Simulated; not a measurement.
System: C₅H₁₀N, charge 0, multiplicity 2. It need not be the lowest isomer of its formula. SMILES: C1CC(CC1)[NH]
Coordinates optimised at B3LYP-D3(BJ)/def2-TZVP:
```xyz
16

C     -1.5866     0.3758     0.1232
C     -1.2011    -1.0802    -0.2538
C      0.3261    -1.0737    -0.4482
C      0.8119     0.1047     0.4260
C     -0.2682     1.1707     0.1329
N      2.1524     0.5258     0.1706
H     -2.0513     0.4024     1.1096
H     -2.3046     0.8072    -0.5746
H     -1.4771    -1.7660     0.5482
H     -1.7137    -1.4242    -1.1523
H      0.5820    -0.8605    -1.4906
H      0.8026    -2.0152    -0.1775
H      0.7373    -0.1878     1.4796
H     -0.2563     1.9837     0.8578
H     -0.0703     1.6027    -0.8529
H      2.1918     0.7931    -0.8214
```
Charge 0, spin multiplicity 2.

Parts of the frozen-core correlation energy in cc-pVDZ (hartree). Frozen orbitals: 6; correlated occupied orbitals by spin: 18 and 17; virtual: 110 and 111. Open shells are spin-unrestricted. No spin-orbit coupling. No relativistic terms.

```csv
term,value
reference (HF),-249.58542
MP2 opposite-spin,(withheld)
MP2 same-spin,(withheld)
CCSD correlation,-0.91248
(T),(withheld)
T1 diagnostic,0.011
largest doubles amplitude,0.020
<S^2> of the reference,0.760
```

Task: Complete the blanks.

Result: 
- MP2 opposite-spin, value: -0.63706
- MP2 same-spin, value: -0.20168
- (T), value: -0.02873
